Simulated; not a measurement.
Cs V, 51 electrons, occupied as [Kr] 4d10 5s2 5p3 (the NIST ground configuration). All-electron calculation, non-relativistic Kohn-Sham, r2SCAN, spin-unpolarised, spherical densities, point nucleus; meta-GGA in the generalised Kohn-Sham scheme; relativity is left out, which matters for an element this heavy. Program: a radial shooting solver on a logarithmic mesh with Libxc functionals.

Local quantities along the radius. ELF = 1/(1 + alpha^2) is the electron localisation function; alpha = (tau - tau_W)/tau_unif compares the Pauli kinetic energy density with that of the uniform gas.

r (bohr)	ELF	alpha
0.002609	0.999	0.02572
0.003508	0.999	0.02939
0.004717	0.999	0.03519
0.006393	0.998	0.04519
0.008595	0.996	0.06279
0.01156	0.991	0.09749
0.01566	0.970	0.1771
0.02105	0.881	0.3684
0.02831	0.597	0.8214
0.03836	0.329	1.427
0.05158	0.408	1.203
0.06935	0.672	0.6981
0.09398	0.721	0.6218
0.1264	0.457	1.090
0.1699	0.370	1.306
0.2302	0.687	0.6744
0.3096	0.718	0.6259
0.4162	0.230	1.828
0.564	0.495	1.009
0.7583	0.778	0.5337
1.02	0.505	0.9895
1.382	0.251	1.726
1.858	0.666	0.7086
2.498	0.687	0.6748
3.385	0.164	2.255
4.551	0.003	18.72

On this mesh the ELF has minima near r = 0.044, 0.15, 0.48, 1.4 bohr, which separate the shells, and maxima near 0.081 (0.74), 0.27 (0.76), 0.76 (0.78), 2.2 (0.75).

The run behind this needed 0.13 s (wall time) on one thread (processor not recorded).
